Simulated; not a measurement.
Values are calculated unless marked as measured or tabulated.
Trend from Mn4+ to Bh4+: ionisation energy by Delta-SCF between NIST ground configurations, and size. Code: a radial shooting solver on a logarithmic mesh with Libxc functionals. Model: Dirac Kohn-Sham, PBE, spin-unpolarised, spherical densities, finite nucleus; open shells fill j = l - 1/2 first; Fermi nuclear charge, rms radius of each element as measured or else 0.836 A^(1/3) + 0.57 fm.

species  configuration  IE (eV)  NIST (eV)       kind  outermost  <r> outermost (bohr)  r at 0.001 e/bohr^3 (bohr)
Mn4+          [Ar] 3d3   71.511       72.4  semi-emp.      3d3/2                 0.967                        2.53
Tc4+          [Kr] 4d3   56.747         57     theory      4d3/2                  1.43                        3.03
Re4+     [Xe] 4f14 5d3   53.166         52     theory      5d3/2                  1.58                        3.17
Bh4+     [Rn] 5f14 6d3   49.231       49.0  semi-emp.      6d3/2                  1.78                        3.38

Reference values: NIST Atomic Spectra Database (exp. = measured, semi-emp. = semi-empirical, theory = theoretical value adopted there). Spin polarisation and multiplet splitting are left out, so open shells lie too high by an amount that depends on their filling.

Beside tabulated values, note that spin-unpolarised runs miss the spin-polarisation part of the exchange energy of open shells.

Cost: 8 timed runs behind this needed 0.08 to 0.22 s of wall time each (median 0.14 s), on one thread (processor not recorded).
